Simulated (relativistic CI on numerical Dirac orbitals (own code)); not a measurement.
Cn38+: computed level list

Computed by Dirac-Coulomb-Breit CI, orbitals from a KLI potential per configuration, model QED, unscaled Slater integrals (own radial code, finite nucleus).

Configuration list (outside the closed core [Kr] 4d10 4f14): 5s²5p⁶5d⁶, 5s²5p⁶5d⁵5f, 5s²5p⁵5d⁷, 5s²5p⁶5d⁵5g, 5s²5p⁶5d⁵6s, 5s²5p⁵5d⁶5f, 5s5p⁶5d⁷, 5s²5p⁶5d⁴5f6s, 5s²5p⁶5d⁵6p, 5s²5p⁵5d⁶5g, 5s5p⁶5d⁶5f, 5s²5p⁶5d⁴6s6p, 5s²5p⁶5d⁵7s, 5s5p⁶5d⁶6s, 5p⁶5d⁷6p, 5s²5p⁶5d⁴6s², 5s²5p⁶5d³5f6s², 5s²5p⁶5d³5g6s², 5s²5p⁵5d⁴5f6s², 5p⁶5d⁸, 5p⁵5d⁹, 5p⁵5d⁸5f. Double excitations out of closed p, d and f shells are left out; levels of such configurations are missing from the list, as are those of other unlisted configurations, and high levels can miss mixing partners. These lack a partner that the ground configuration has and come out too high: 5s²5p⁵5d⁶5g.

The lowest level is 5s²5p⁶5d⁶ ³F4, with 42 % of that term; Hund's rules for 5s²5p⁶5d⁶ give ⁵D with J = 4, of which the calculation keeps J, while another term leads.

| No. | Configuration | Term | J | E (cm⁻¹) | % | Lifetime (s) | jj configuration (%) |
| --- | --- | --- | --- | --- | --- | --- | --- |
| 1 | 5s²5p⁶5d⁶ | ³F | 4 | 0 | 42 |  | 5d5/2^2 (98) |
| 2 | 5s²5p⁶5d⁶ | ³P | 2 | 22037 | 36 | 1.02e+02 | 5d5/2^2 (98) |
| 3 | 5s²5p⁶5d⁶ | ³P | 0 | 80518 | 58 | 2.02e-01 | 5d5/2^2 (97) |
| 4 | 5s²5p⁶5d⁶ | ⁵D | 3 | 290110 | 56 | 1.65e-06 | 5d3/2^3 5d5/2^3 (98) |
| 5 | 5s²5p⁶5d⁶ | ⁵D | 4 | 292181 | 46 | 1.87e-06 | 5d3/2^3 5d5/2^3 (98) |
| 6 | 5s²5p⁶5d⁶ | ⁵D | 1 | 305292 | 42 | 1.42e-06 | 5d3/2^3 5d5/2^3 (98) |
| 7 | 5s²5p⁶5d⁶ | ³G | 5 | 315107 | 62 | 8.29e-06 | 5d3/2^3 5d5/2^3 (99) |
| 8 | 5s²5p⁶5d⁶ | ³H | 6 | 316352 | 63 | 5.54e-03 | 5d3/2^3 5d5/2^3 (99) |
| 9 | 5s²5p⁶5d⁶ | ³F | 2 | 335786 | 47 | 2.91e-06 | 5d3/2^3 5d5/2^3 (98) |
| 10 | 5s²5p⁶5d⁶ | ³D | 3 | 340021 | 32 | 4.72e-06 | 5d3/2^3 5d5/2^3 (99) |
| 11 | 5s²5p⁶5d⁶ | ³P | 0 | 360948 | 57 | 9.62e-05 | 5d3/2^3 5d5/2^3 (96) |
| 12 | 5s²5p⁶5d⁶ | ³P | 1 | 377648 | 72 | 3.82e-06 | 5d3/2^3 5d5/2^3 (98) |
| 13 | 5s²5p⁶5d⁶ | ¹G | 4 | 380813 | 48 | 6.70e-05 | 5d3/2^3 5d5/2^3 (98) |
| 14 | 5s²5p⁶5d⁶ | ¹D | 2 | 383048 | 26 | 1.61e-05 | 5d3/2^3 5d5/2^3 (97) |
| 15 | 5s²5p⁶5d⁶ | ³F | 3 | 383196 | 58 | 6.65e-06 | 5d3/2^3 5d5/2^3 (99) |
| 16 | 5s²5p⁶5d⁶ | ⁵D | 2 | 598363 | 65 | 7.89e-07 | 5d3/2^2 5d5/2^4 (98) |
| 17 | 5s²5p⁶5d⁶ | ⁵D | 0 | 606907 | 65 | 7.09e-07 | 5d3/2^2 5d5/2^4 (98) |
| 18 | 5s²5p⁶5d⁶ | ³H | 4 | 615420 | 41 | 1.01e-06 | 5d3/2^2 5d5/2^4 (99) |
| 19 | 5s²5p⁶5d⁶ | ⁵D | 3 | 621252 | 35 | 1.06e-06 | 5d3/2^2 5d5/2^4 (98) |
| 20 | 5s²5p⁶5d⁶ | ³H | 5 | 627453 | 62 | 1.70e-06 | 5d3/2^2 5d5/2^4 (99) |
| 21 | 5s²5p⁶5d⁶ | ¹I | 6 | 637852 | 63 | 2.91e-06 | 5d3/2^2 5d5/2^4 (99) |
| 22 | 5s²5p⁶5d⁶ | ³F | 3 | 645902 | 44 | 1.53e-06 | 5d3/2^2 5d5/2^4 (99) |
| 23 | 5s²5p⁶5d⁶ | ³D | 1 | 648229 | 51 | 1.24e-06 | 5d3/2^2 5d5/2^4 (98) |
| 24 | 5s²5p⁶5d⁶ | ¹G | 4 | 657295 | 48 | 2.06e-06 | 5d3/2^2 5d5/2^4 (98) |
| 25 | 5s²5p⁶5d⁶ | ³F | 2 | 660823 | 35 | 1.83e-06 | 5d3/2^2 5d5/2^4 (98) |
| 26 | 5s²5p⁶5d⁶ | ³F | 2 | 696727 | 62 | 1.14e-06 | 5d3/2^2 5d5/2^4 (99) |
| 27 | 5s²5p⁶5d⁶ | ³F | 4 | 706066 | 62 | 1.87e-06 | 5d3/2^2 5d5/2^4 (99) |
| 28 | 5s²5p⁶5d⁶ | ¹D | 2 | 751947 | 73 | 2.12e-06 | 5d3/2^2 5d5/2^4 (98) |
| 29 | 5s²5p⁶5d⁶ | ¹S | 0 | 804584 | 77 | 1.54e-06 | 5d3/2^2 5d5/2^4 (97) |
| 30 | 5s²5p⁶5d⁶ | ³P | 1 | 929279 | 58 | 4.95e-07 | 5d3/2 5d5/2^5 (99) |
| 31 | 5s²5p⁶5d⁶ | ¹G | 4 | 963858 | 34 | 7.35e-07 | 5d3/2 5d5/2^5 (99) |
| 32 | 5s²5p⁶5d⁶ | ³P | 2 | 978105 | 27 | 7.61e-07 | 5d3/2 5d5/2^5 (98) |
| 33 | 5s²5p⁶5d⁶ | ³F | 3 | 982952 | 36 | 8.02e-07 | 5d3/2 5d5/2^5 (98) |
| 34 | 5s²5p⁶5d⁶ | ³P | 0 | 1279678 | 62 | 4.03e-07 | 5d5/2^6 (99) |
| 35 | 5s²5p⁵5d⁷ | ⁵G° | 6 | 1645285 | 59 | 8.22e-11 | 5p3/2^3 5d5/2^3 (95) |
| 36 | 5s²5p⁶5d⁵5f | ³H° | 4 | 1651593 | 17 | 3.74e-10 | 5d5/2 5f5/2 (86) |
| 37 | 5s²5p⁵5d⁷ | ³D° | 3 | 1657487 | 15 | 1.42e-10 | 5d5/2 5f5/2 (65) |
| 38 | 5s²5p⁵5d⁷ | ³G° | 5 | 1661071 | 41 | 3.46e-11 | 5p3/2^3 5d5/2^3 (90) |
| 39 | 5s²5p⁵5d⁷ | ³P° | 0 | 1667697 | 58 | 8.24e-11 | 5p3/2^3 5d5/2^3 (97) |
| 40 | 5s²5p⁵5d⁷ | ³D° | 3 | 1670052 | 36 | 6.15e-11 | 5p3/2^3 5d5/2^3 (68) |
| 41 | 5s²5p⁶5d⁵5f | ³F° | 2 | 1674998 | 18 | 2.36e-10 | 5d5/2 5f5/2 (84) |
| 42 | 5s²5p⁶5d⁵5f | ³D° | 1 | 1683189 | 21 | 1.28e-10 | 5d5/2 5f5/2 (82) |
| 43 | 5s²5p⁵5d⁷ | ³P° | 2 | 1690316 | 22 | 2.74e-11 | 5p3/2^3 5d5/2^3 (62) |
| 44 | 5s²5p⁶5d⁵5f | ³H° | 5 | 1691633 | 18 | 2.66e-10 | 5d5/2 5f5/2 (92) |
| 45 | 5s²5p⁶5d⁵5f | ³P° | 0 | 1701290 | 42 | 1.54e-09 | 5d5/2 5f5/2 (96) |

Energies count from the lowest computed level; ° marks odd parity; lifetimes are radiative, by E1, M1, E2, M2, E3 decay to levels of this space only. Filled j subshells are mostly left out of the jj labels.

The mean weight of the leading LS term, summed over parents, in these 45 levels is 46 %, and that of the leading jj configuration (from the same eigenvectors) 95 %, so jj coupling describes them better and the LS labels are nominal.

At this charge energies of transitions that change n are usually good to better than 1 %, and those within a shell (Δn = 0) to a few per cent. Terms inside the open d or f shell come out 10 to 20 % too wide with unscaled integrals.

LS names give the leading component of a level, which can be under half, so a name can repeat, a term be missing and a line seem to break the LS rules.

The calculation behind this took 12 s on one thread of Intel Xeon 6975P-C (Granite Rapids). The host was shared with other jobs, which can slow a run.
